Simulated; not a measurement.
A geometry optimisation was started from the structure below. [BH3N]+, multiplicity 1.

```xyz
5

B      0.7990    -0.0801    -0.0390
N     -0.5173     0.0653     0.0083
H      1.9344    -0.2646    -0.0317
H     -0.9885     0.9521     0.1378
H     -1.2277    -0.6726    -0.0754
```
Charge +1, spin multiplicity 1.

Calculation: CAM-B3LYP/def2-TZVP, unrestricted.

After 6 energy evaluations the energy has fallen by 0.040 eV and the intended bonds are there, in a shape that is linear at boron and trigonal planar at nitrogen. The end point (C2v): minimum.

Final distances B1–N2 1.307 Å, B1–H3 1.169 Å; angles at B1 180°.

No other multiplicity that converged ends lower. At the end point <S²> = 0.00. Bonds are judged by distance (1.2 times the sum of covalent radii, 1.32 for bridging hydrogen, 1.5 where pieces are held stiffly; atoms across a flat four-ring of two O, N, S or halogen bridges, and doubly bridged s-block atoms, are not joined).
